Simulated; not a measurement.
All-electron atom: neutral fermium in [Rn] 5f13 7p1 (not the ground configuration).

Calculated with a radial shooting solver on a logarithmic mesh with Libxc functionals: Dirac Kohn-Sham, PBE, spin-unpolarised, spherical densities, finite nucleus; open shells fill j = l - 1/2 first; Fermi nuclear charge, rms radius 5.89 fm (estimated from 0.836 A^(1/3) + 0.57 fm).

Energy parts (eV):
| part | energy |
|---|---|
| total | -949162.06 |
| kinetic | 1221524.78 |
| electron-nucleus | -2505743.18 |
| Hartree | 350326.47 |
| exchange-correlation | -15270.13 |

Orbitals (lengths in bohr, moments of r in powers of bohr; <r^-3> diverges for s and p1/2; r(max) is where P^2 peaks):
orbital  occ.  eigenvalue (eV)  <r^-3>    r(max)
1s1/2       2        -142133.2       -  0.006922
2s1/2       2        -27421.69       -   0.04254
2p1/2       2        -26561.81       -   0.02952
2p3/2       4        -20715.58   48060   0.03955
3s1/2       2        -7096.611       -    0.1207
3p1/2       2        -6693.611       -    0.1110
3p3/2       4        -5317.424   12370    0.1307
3d3/2       4        -4681.961    2221   0.09983
3d5/2       6        -4417.507    1620    0.1049
4s1/2       2        -1887.874       -    0.2676
4p1/2       2        -1699.525       -    0.2626
4p3/2       4        -1325.969    3419    0.2998
4d3/2       4        -1028.246   586.6    0.2864
4d5/2       6        -961.9154   414.9    0.2967
4f5/2       6        -569.5792   107.6    0.2476
4f7/2       8        -551.1576   99.50    0.2520
5s1/2       2        -429.3032       -    0.5444
5p1/2       2        -351.3350       -    0.5552
5p3/2       4        -254.7323   877.9    0.6293
5d3/2       4        -140.5641   128.9    0.6661
5d5/2       6        -126.3092   89.27    0.6893
6s1/2       2         -56.6352       -     1.147
6p1/2       2         -33.8721       -     1.246
6p3/2       4         -19.9106   113.6     1.478
5f5/2       6          -2.8448   11.55    0.8213
7p1/2       1          -1.5327       -     4.836
5f7/2       7          -0.9983   10.02    0.8400

The highest occupied level is 5f7/2 at -0.998 eV. The density falls to 0.001 e/bohr^3 at r = 4.56 bohr. Summed over all electrons, <r^2> = 101.8 bohr^2, which gives a Langevin (diamagnetic) susceptibility term of -80.6 x 10^-6 cm^3/mol. The electron density at the nucleus is 1.217e+07 e/bohr^3.

Empty levels of this run are not shown, since the potential may be unsettled where no density lies.

Time and hardware: the calculation behind this needed 0.41 s (wall time) on one thread (processor not recorded).
